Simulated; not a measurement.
Reactions of C2H6GaNSi, SMILES `C#[C][Ga]([NH2])[SiH3]`.

Isolated molecules relaxed with PBE0-D4/def2-TZVP; ΔE leaves out vibrations. CCSD(T)/CBS is the MP2 limit (def2-TZVPP, def2-QZVPP) plus CCSD(T) − MP2 in def2-TZVPP, frozen cores. This one scheme is used for every species, atoms too. No spin–orbit coupling; open shells (•) take unrestricted orbitals. Spin–orbit coupling would lower the free atoms: a little for C, Si; clearly for Ga. Bonds to Ga are less sure, by a few kJ/mol each and by 10 to 20 or more in all where they break to atoms, as the def2 sets lack core-valence functions. Scalar relativity is left out up to krypton. One conformer a species, not always the lowest.

(1) Order these by ΔE at CCSD(T)/CBS, lowest first. (Best estimate.)
A. `C#[C][Ga]([NH2])[SiH3]` + H₂ → `[NH2][GaH][SiH3]` + `C#C`
B. `C#[C][Ga]([NH2])[SiH3]` + `C=C` → `C=[CH][Ga]([NH2])[SiH3]` + `C#C`
C. `C#[C][Ga]([NH2])[SiH3]` → 2 C• + Ga• + 6 H• + N• + Si•
D. `C#[C][Ga]([NH2])[SiH3]` + CH₃OH → `C#CCO` + `[NH2][GaH][SiH3]`
E. `C#[C][Ga]([NH2])[SiH3]` + `N[SiH3]` → `C#CN[SiH3]` + `[NH2][GaH][SiH3]`

Largest T1 diagnostic: 0.015, for `[NH2][GaH][SiH3]`.

Results:

(1) A (+26.9 kJ/mol), B (+45.1 kJ/mol), D (+66.7 kJ/mol), E (+100.1 kJ/mol), C (+3826.4 kJ/mol).

Wall-clock times of runs on species here: PBE0-D4/def2-TZVP vibrational analysis (9 runs), 0.15 s to 1.8 min each. They ran on 2 to 4 threads of various AMD EPYC and Arm Neoverse processors (where recorded), plus one NVIDIA H100 GPU for one of the runs. Some shared hosts and GPUs; development build.
